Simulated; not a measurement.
Relaxation of W(C6H5iPr)(CO)3 (C12H12O3W) with RKS PBE-D4/def2-SVP.

```sh
$ dft run in.yaml --threads 2 --pin off --events-out ev --progress --plain --max-ram 22528MiB --backend cuda --devices 0, --max-vram 18GiB
```

```yaml
crystal:
  periodic: [false, false, false]
  atoms:
    - {symbol: C, position_ang: [-0.065470, 0.326530, 0.752500]}
    - {symbol: C, position_ang: [0.374070, 1.771160, 0.786510]}
    - {symbol: C, position_ang: [1.072130, 2.072440, 2.117400]}
    - {symbol: C, position_ang: [1.283880, 2.111690, -0.395890]}
    - {symbol: C, position_ang: [-1.443630, -0.007520, 0.802860]}
    - {symbol: C, position_ang: [-1.865320, -1.338390, 0.866260]}
    - {symbol: C, position_ang: [-0.907230, -2.377500, 0.849310]}
    - {symbol: C, position_ang: [0.453160, -2.070540, 0.800780]}
    - {symbol: C, position_ang: [0.866930, -0.719370, 0.733920]}
    - {symbol: C, position_ang: [0.871680, -1.229920, -2.454720]}
    - {symbol: C, position_ang: [-1.231620, 0.248800, -2.414680]}
    - {symbol: C, position_ang: [-1.476970, -2.312500, -2.350820]}
    - {symbol: O, position_ang: [1.742080, -1.304970, -3.198090]}
    - {symbol: O, position_ang: [-1.628980, 1.046940, -3.137460]}
    - {symbol: O, position_ang: [-2.023540, -3.054340, -3.032770]}
    - {symbol: W, position_ang: [-0.567060, -1.074180, -1.138020]}
    - {symbol: H, position_ang: [-0.520130, 2.402330, 0.717660]}
    - {symbol: H, position_ang: [1.327540, 3.127670, 2.172610]}
    - {symbol: H, position_ang: [1.988690, 1.494220, 2.213920]}
    - {symbol: H, position_ang: [0.422370, 1.831200, 2.957050]}
    - {symbol: H, position_ang: [2.221600, 1.563410, -0.343130]}
    - {symbol: H, position_ang: [1.512860, 3.174750, -0.392170]}
    - {symbol: H, position_ang: [0.792900, 1.864230, -1.336820]}
    - {symbol: H, position_ang: [-2.176470, 0.791240, 0.873600]}
    - {symbol: H, position_ang: [-2.917290, -1.573810, 0.982160]}
    - {symbol: H, position_ang: [-1.230700, -3.407950, 0.950100]}
    - {symbol: H, position_ang: [1.195910, -2.857980, 0.865060]}
    - {symbol: H, position_ang: [1.928630, -0.497650, 0.752890]}
basis:
  gaussian: {orbitals: def2-SVP}
hamiltonian: {xc: pbe, dispersion: d4}
scf: {lower_state_search: "off"}
output: {orbitals: {seedname: orbitals}}
relax: {f_tol: 0.03, max_steps: 70}
```

It took 62 s on 2 threads of AMD EPYC 7R13 on a shared host and a share (18 GiB) of an NVIDIA H100 80GB HBM3, peak host memory 0.99 GiB.

Positions (Å) and forces (eV/Å) at steps 1, 2, 3, 4, 5, 6, 7, 8, 9, 10 of 22:

```xyz
28
step=1 energy=-20575.1134 eV
C    -0.065    0.327    0.752   -0.066    0.884    0.090
C     0.374    1.771    0.787    0.584   -0.176   -0.084
C     1.072    2.072    2.117   -0.458   -0.052   -0.435
C     1.284    2.112   -0.396   -0.494    0.036    0.323
C    -1.444   -0.008    0.803   -0.178    0.351    0.056
C    -1.865   -1.338    0.866   -0.479   -0.246    0.206
C    -0.907   -2.377    0.849   -0.239   -0.355    0.046
C     0.453   -2.071    0.801    0.448   -0.297    0.184
C     0.867   -0.719    0.734    0.390   -0.063   -0.024
C     0.872   -1.230   -2.455   -1.242    0.155    1.684
C    -1.232    0.249   -2.415    0.609   -1.195    1.677
C    -1.477   -2.312   -2.351    0.799    1.130    1.602
O     1.742   -1.305   -3.198    2.011   -0.199   -1.842
O    -1.629    1.047   -3.137   -0.913    1.872   -1.796
O    -2.024   -3.054   -3.033   -1.279   -1.760   -1.721
W    -0.567   -1.074   -1.138   -0.052   -0.183    0.479
H    -0.520    2.402    0.718   -0.431    0.173   -0.040
H     1.328    3.128    2.173    0.212    0.696    0.093
H     1.989    1.494    2.214    0.605   -0.359    0.101
H     0.422    1.831    2.957   -0.337   -0.131    0.574
H     2.222    1.563   -0.343    0.628   -0.355   -0.013
H     1.513    3.175   -0.392    0.228    0.698   -0.017
H     0.793    1.864   -1.337   -0.204   -0.119   -0.523
H    -2.176    0.791    0.874   -0.327    0.356   -0.141
H    -2.917   -1.574    0.982   -0.505   -0.104   -0.087
H    -1.231   -3.408    0.950   -0.143   -0.496   -0.118
H     1.196   -2.858    0.865    0.331   -0.382   -0.112
H     1.929   -0.498    0.753    0.502    0.120   -0.164
28
step=2 energy=-20575.4511 eV
C    -0.056    0.332    0.753    0.154    0.318   -0.049
C     0.399    1.781    0.780    0.104    0.092   -0.041
C     1.062    2.103    2.132   -0.132   -0.067   -0.162
C     1.313    2.161   -0.396   -0.180   -0.099    0.141
C    -1.448   -0.006    0.802   -0.232    0.187   -0.152
C    -1.881   -1.350    0.876   -0.445   -0.093   -0.047
C    -0.917   -2.403    0.850   -0.136   -0.401   -0.138
C     0.459   -2.097    0.799    0.334   -0.352   -0.126
C     0.879   -0.733    0.716    0.323    0.008   -0.148
C     0.942   -1.264   -2.380   -0.156   -0.042   -0.182
C    -1.271    0.298   -2.335   -0.014   -0.154   -0.194
C    -1.551   -2.409   -2.272    0.070    0.077   -0.135
O     1.853   -1.342   -3.111    0.104    0.003    0.075
O    -1.675    1.142   -3.041   -0.005    0.099    0.090
O    -2.123   -3.182   -2.939   -0.052   -0.070    0.056
W    -0.585   -1.110   -1.125    0.087    0.214    0.588
H    -0.516    2.399    0.701   -0.145    0.057   -0.028
H     1.314    3.175    2.192    0.048    0.194    0.019
H     1.997    1.530    2.255    0.174   -0.100    0.049
H     0.398    1.858    2.977   -0.095   -0.040    0.150
H     2.263    1.600   -0.361    0.202   -0.092   -0.024
H     1.558    3.236   -0.362    0.056    0.162    0.025
H     0.825    1.940   -1.359   -0.051   -0.022   -0.136
H    -2.194    0.804    0.763    0.041   -0.038    0.067
H    -2.955   -1.587    0.887    0.046    0.024    0.063
H    -1.252   -3.453    0.833    0.035    0.079    0.101
H     1.207   -2.903    0.748   -0.058    0.051    0.062
H     1.955   -0.514    0.616   -0.077    0.006    0.074
28
step=3 energy=-20575.4811 eV
C    -0.051    0.334    0.733    0.043    0.032   -0.012
C     0.401    1.787    0.768    0.021    0.036   -0.008
C     1.046    2.105    2.132   -0.030   -0.007   -0.035
C     1.329    2.168   -0.396   -0.036   -0.025    0.041
C    -1.450   -0.008    0.784   -0.045    0.057    0.034
C    -1.887   -1.358    0.865   -0.092   -0.025   -0.003
C    -0.918   -2.417    0.829   -0.028   -0.077    0.038
C     0.466   -2.110    0.772    0.079   -0.064    0.012
C     0.888   -0.738    0.693    0.060   -0.005   -0.014
C     0.934   -1.269   -2.392    0.145    0.016   -0.162
C    -1.279    0.302   -2.341   -0.071    0.154   -0.148
C    -1.552   -2.403   -2.271   -0.122   -0.130   -0.156
O     1.858   -1.353   -3.109   -0.137   -0.001    0.157
O    -1.687    1.161   -3.029    0.069   -0.132    0.153
O    -2.131   -3.187   -2.922    0.100    0.121    0.152
W    -0.585   -1.100   -1.123   -0.008   -0.070    0.082
H    -0.521    2.402    0.678   -0.007   -0.004   -0.016
H     1.297    3.182    2.201    0.001    0.003    0.007
H     1.985    1.530    2.269   -0.002    0.002    0.010
H     0.369    1.854    2.974    0.000   -0.001   -0.002
H     2.281    1.597   -0.363    0.007    0.003   -0.009
H     1.586    3.245   -0.347    0.012   -0.008    0.004
H     0.847    1.963   -1.372    0.009    0.005    0.006
H    -2.195    0.804    0.786    0.051   -0.058   -0.020
H    -2.961   -1.592    0.923    0.082    0.024   -0.024
H    -1.250   -3.466    0.872    0.038    0.105   -0.051
H     1.215   -2.916    0.756   -0.061    0.055   -0.017
H     1.965   -0.516    0.629   -0.080   -0.008   -0.019
28
step=4 energy=-20575.4863 eV
C    -0.047    0.335    0.729    0.015   -0.022   -0.003
C     0.402    1.788    0.762    0.004    0.010   -0.008
C     1.034    2.109    2.131   -0.010    0.007    0.001
C     1.340    2.166   -0.395    0.000   -0.007    0.014
C    -1.448   -0.009    0.786    0.004   -0.007    0.017
C    -1.885   -1.360    0.865   -0.005   -0.003    0.005
C    -0.914   -2.418    0.827    0.000   -0.005   -0.003
C     0.471   -2.112    0.767    0.003    0.000   -0.002
C     0.892   -0.739    0.685   -0.009   -0.006   -0.005
C     0.934   -1.270   -2.386    0.077   -0.006   -0.098
C    -1.283    0.308   -2.328   -0.050    0.089   -0.090
C    -1.562   -2.409   -2.260   -0.070   -0.076   -0.085
O     1.864   -1.357   -3.093   -0.065    0.003    0.083
O    -1.692    1.176   -3.002    0.040   -0.069    0.086
O    -2.147   -3.199   -2.898    0.052    0.063    0.081
W    -0.588   -1.104   -1.120    0.009    0.001    0.034
H    -0.521    2.401    0.662    0.014   -0.011   -0.011
H     1.284    3.188    2.202   -0.007   -0.018    0.003
H     1.974    1.536    2.279   -0.024    0.011   -0.001
H     0.350    1.859    2.968    0.010    0.004   -0.017
H     2.289    1.591   -0.358   -0.017    0.013   -0.002
H     1.603    3.242   -0.341    0.003   -0.023   -0.001
H     0.862    1.966   -1.374    0.012    0.006    0.017
H    -2.192    0.802    0.782    0.015   -0.018   -0.004
H    -2.957   -1.593    0.914    0.028    0.009   -0.003
H    -1.246   -3.467    0.850    0.016    0.037   -0.002
H     1.218   -2.917    0.738   -0.019    0.016   -0.001
H     1.966   -0.516    0.608   -0.025   -0.001   -0.003
28
step=5 energy=-20575.4895 eV
C    -0.042    0.334    0.721   -0.002   -0.032   -0.002
C     0.404    1.788    0.751   -0.013   -0.002   -0.002
C     1.010    2.117    2.129    0.004    0.007    0.021
C     1.360    2.159   -0.390    0.021    0.002   -0.002
C    -1.442   -0.012    0.787    0.027   -0.034    0.009
C    -1.878   -1.363    0.867    0.056    0.017   -0.001
C    -0.906   -2.420    0.821    0.020    0.040   -0.006
C     0.478   -2.113    0.754   -0.040    0.040   -0.004
C     0.897   -0.740    0.672   -0.034   -0.001   -0.005
C     0.932   -1.272   -2.388   -0.032   -0.003   -0.004
C    -1.292    0.322   -2.314    0.001   -0.004   -0.012
C    -1.578   -2.413   -2.250    0.001    0.018   -0.011
O     1.870   -1.362   -3.083    0.021   -0.001   -0.005
O    -1.703    1.203   -2.967    0.003    0.000    0.013
O    -2.171   -3.210   -2.868   -0.003   -0.007    0.007
W    -0.591   -1.103   -1.122    0.001    0.004    0.000
H    -0.519    2.398    0.631    0.019   -0.010   -0.007
H     1.256    3.196    2.202   -0.009   -0.016   -0.003
H     1.948    1.547    2.297   -0.024    0.010   -0.005
H     0.312    1.867    2.955    0.007    0.005   -0.017
H     2.305    1.579   -0.342   -0.017    0.010    0.003
H     1.630    3.233   -0.333   -0.003   -0.017   -0.001
H     0.896    1.964   -1.377    0.007    0.001    0.012
H    -2.186    0.797    0.784   -0.016    0.017    0.005
H    -2.949   -1.596    0.919   -0.023   -0.005    0.004
H    -1.236   -3.468    0.841   -0.007   -0.027    0.008
H     1.224   -2.918    0.717    0.016   -0.017    0.002
H     1.969   -0.516    0.584    0.021    0.004    0.003
28
step=6 energy=-20575.4917 eV
C    -0.034    0.331    0.712   -0.002   -0.023    0.000
C     0.407    1.786    0.739   -0.018    0.003   -0.001
C     0.978    2.129    2.129    0.006   -0.007    0.018
C     1.389    2.150   -0.383    0.019   -0.003   -0.005
C    -1.433   -0.016    0.792    0.015   -0.023    0.009
C    -1.867   -1.367    0.873    0.047    0.015   -0.001
C    -0.894   -2.423    0.819    0.015    0.020   -0.003
C     0.489   -2.114    0.741   -0.035    0.030   -0.006
C     0.906   -0.740    0.656   -0.017    0.005    0.003
C     0.921   -1.276   -2.398   -0.047   -0.013    0.048
C    -1.300    0.332   -2.303    0.007   -0.015    0.025
C    -1.599   -2.410   -2.245    0.014    0.024    0.042
O     1.861   -1.369   -3.088    0.035    0.001   -0.041
O    -1.713    1.226   -2.937   -0.001    0.004   -0.011
O    -2.203   -3.209   -2.849   -0.013   -0.013   -0.027
W    -0.597   -1.104   -1.124    0.005    0.033   -0.062
H    -0.514    2.392    0.591    0.022   -0.009   -0.004
H     1.218    3.209    2.200   -0.006   -0.004   -0.005
H     1.913    1.562    2.324   -0.022    0.009   -0.005
H     0.261    1.883    2.939    0.006    0.004   -0.016
H     2.332    1.569   -0.311   -0.012    0.009    0.006
H     1.661    3.223   -0.324   -0.005   -0.005    0.000
H     0.946    1.952   -1.378    0.004   -0.003    0.010
H    -2.179    0.792    0.795   -0.016    0.019    0.003
H    -2.937   -1.602    0.933   -0.026   -0.009    0.007
H    -1.222   -3.471    0.839   -0.012   -0.033    0.012
H     1.235   -2.918    0.697    0.019   -0.017    0.002
H     1.976   -0.515    0.560    0.020    0.001    0.002
28
step=7 energy=-20575.4943 eV
C    -0.020    0.325    0.700    0.005    0.009   -0.004
C     0.411    1.783    0.718   -0.002    0.033    0.018
C     0.913    2.154    2.130    0.000   -0.048   -0.011
C     1.444    2.130   -0.364   -0.002   -0.031    0.001
C    -1.416   -0.027    0.803   -0.016    0.012    0.013
C    -1.843   -1.379    0.886    0.019    0.021   -0.013
C    -0.868   -2.431    0.812    0.023   -0.010    0.001
C     0.512   -2.117    0.715   -0.023   -0.002   -0.003
C     0.923   -0.742    0.631    0.025    0.025   -0.009
C     0.896   -1.293   -2.424   -0.031    0.016    0.058
C    -1.309    0.356   -2.283    0.017    0.029    0.010
C    -1.645   -2.395   -2.229    0.002    0.014    0.009
O     1.832   -1.399   -3.118    0.023   -0.009   -0.054
O    -1.723    1.268   -2.892    0.006   -0.035   -0.004
O    -2.272   -3.192   -2.812    0.008    0.018   -0.008
W    -0.602   -1.099   -1.130   -0.047   -0.065   -0.025
H    -0.506    2.381    0.513    0.060   -0.028    0.009
H     1.143    3.237    2.193    0.002    0.010   -0.006
H     1.841    1.596    2.380   -0.056    0.027   -0.016
H     0.157    1.919    2.908    0.028    0.005   -0.039
H     2.387    1.557   -0.238   -0.041    0.028    0.006
H     1.708    3.205   -0.313   -0.003    0.010   -0.002
H     1.048    1.912   -1.377    0.016   -0.001    0.047
H    -2.165    0.778    0.819   -0.004    0.006    0.007
H    -2.912   -1.617    0.961   -0.010   -0.008    0.001
H    -1.191   -3.481    0.834   -0.008   -0.019    0.005
H     1.261   -2.918    0.657    0.008   -0.005    0.000
H     1.992   -0.512    0.519    0.001   -0.004    0.007
28
step=8 energy=-20575.4961 eV
C    -0.007    0.319    0.688    0.008   -0.004    0.006
C     0.414    1.780    0.700    0.009    0.090    0.021
C     0.857    2.177    2.128   -0.012   -0.110   -0.035
C     1.489    2.120   -0.346   -0.015   -0.088   -0.005
C    -1.400   -0.037    0.815   -0.019    0.010    0.006
C    -1.820   -1.391    0.903   -0.005    0.003   -0.002
C    -0.843   -2.440    0.817    0.010   -0.040    0.011
C     0.534   -2.120    0.698   -0.027   -0.017   -0.011
C     0.940   -0.743    0.609    0.029    0.029    0.007
C     0.865   -1.314   -2.448    0.003   -0.041    0.058
C    -1.301    0.368   -2.267   -0.042    0.058   -0.002
C    -1.691   -2.375   -2.231   -0.039   -0.068    0.037
O     1.790   -1.426   -3.156   -0.016    0.011   -0.031
O    -1.705    1.293   -2.863    0.044   -0.083    0.028
O    -2.339   -3.157   -2.814    0.049    0.080    0.006
W    -0.613   -1.110   -1.131    0.019    0.085   -0.098
H    -0.499    2.369    0.449    0.111   -0.058    0.028
H     1.079    3.261    2.184    0.005    0.009   -0.011
H     1.778    1.624    2.425   -0.109    0.056   -0.034
H     0.070    1.950    2.879    0.069    0.009   -0.072
H     2.437    1.564   -0.166   -0.102    0.062   -0.007
H     1.734    3.200   -0.306   -0.003    0.006   -0.008
H     1.139    1.873   -1.371    0.038    0.017    0.113
H    -2.152    0.765    0.845    0.006   -0.003   -0.002
H    -2.887   -1.633    0.995    0.008   -0.004    0.001
H    -1.162   -3.491    0.847   -0.004   -0.005    0.003
H     1.285   -2.918    0.632   -0.001    0.004   -0.002
H     2.007   -0.510    0.485   -0.014   -0.006   -0.005
28
step=9 energy=-20575.4991 eV
C    -0.001    0.317    0.691    0.007   -0.003   -0.012
C     0.415    1.778    0.698    0.002    0.104    0.030
C     0.838    2.187    2.128   -0.014   -0.102   -0.020
C     1.501    2.119   -0.335    0.002   -0.101   -0.021
C    -1.394   -0.043    0.823   -0.017    0.012    0.013
C    -1.811   -1.398    0.907    0.008    0.016   -0.013
C    -0.832   -2.446    0.815    0.023   -0.018   -0.002
C     0.544   -2.122    0.691   -0.027   -0.010   -0.004
C     0.948   -0.744    0.607    0.026    0.029   -0.007
C     0.853   -1.336   -2.458    0.028    0.008    0.013
C    -1.293    0.374   -2.265   -0.006    0.068   -0.018
C    -1.709   -2.357   -2.224   -0.038   -0.043   -0.007
O     1.766   -1.460   -3.180   -0.033   -0.005    0.000
O    -1.692    1.299   -2.865    0.025   -0.068    0.027
O    -2.368   -3.127   -2.810    0.044    0.063    0.026
W    -0.610   -1.106   -1.130   -0.031   -0.036   -0.037
H    -0.498    2.363    0.431    0.103   -0.062    0.029
H     1.058    3.273    2.177    0.003   -0.001   -0.006
H     1.755    1.638    2.440   -0.105    0.057   -0.034
H     0.041    1.965    2.869    0.072    0.013   -0.067
H     2.455    1.583   -0.129   -0.111    0.068   -0.017
H     1.726    3.204   -0.310   -0.004   -0.012   -0.009
H     1.173    1.848   -1.362    0.041    0.027    0.122
H    -2.147    0.758    0.856    0.008   -0.005    0.004
H    -2.877   -1.642    1.001    0.010   -0.002    0.000
H    -1.150   -3.497    0.842    0.000   -0.001    0.003
H     1.296   -2.919    0.617   -0.003    0.006    0.000
H     2.013   -0.509    0.476   -0.013   -0.003    0.005
28
step=10 energy=-20575.5034 eV
C     0.008    0.313    0.688   -0.012   -0.037   -0.003
C     0.412    1.777    0.693   -0.020    0.062    0.001
C     0.800    2.202    2.124   -0.003   -0.049    0.015
C     1.516    2.119   -0.316    0.075   -0.053   -0.066
C    -1.382   -0.054    0.837   -0.001   -0.012    0.008
C    -1.790   -1.411    0.918    0.023    0.021   -0.013
C    -0.807   -2.456    0.817    0.027    0.004   -0.003
C     0.564   -2.123    0.677   -0.035    0.014   -0.011
C     0.962   -0.742    0.595    0.000    0.012    0.003
C     0.829   -1.381   -2.472    0.050   -0.011   -0.105
C    -1.255    0.389   -2.261   -0.014    0.007   -0.043
C    -1.758   -2.324   -2.214   -0.035   -0.011   -0.080
O     1.719   -1.530   -3.220   -0.081    0.007    0.095
O    -1.630    1.316   -2.871    0.013   -0.009    0.024
O    -2.441   -3.062   -2.812    0.037    0.037    0.059
W    -0.612   -1.109   -1.128    0.033   -0.025    0.056
H    -0.497    2.351    0.402    0.050   -0.040    0.012
H     1.018    3.289    2.165   -0.004   -0.016    0.003
H     1.710    1.659    2.463   -0.053    0.034   -0.016
H    -0.011    1.985    2.850    0.038    0.014   -0.033
H     2.481    1.624   -0.060   -0.126    0.073   -0.034
H     1.703    3.213   -0.321   -0.002   -0.074   -0.013
H     1.230    1.802   -1.343    0.041    0.049    0.129
H    -2.139    0.743    0.879    0.001   -0.001    0.004
H    -2.855   -1.663    1.019    0.001    0.000    0.004
H    -1.120   -3.509    0.844    0.003   -0.001    0.007
H     1.320   -2.915    0.593   -0.002    0.002    0.001
H     2.025   -0.502    0.455   -0.004    0.001    0.002
```

In the def2 sets W takes a core potential; there is no spin–orbit coupling. Another isomer (singlet) lies 0.36 eV lower at PBE0-D4/def2-TZVP; other spin states weren't run for this one.
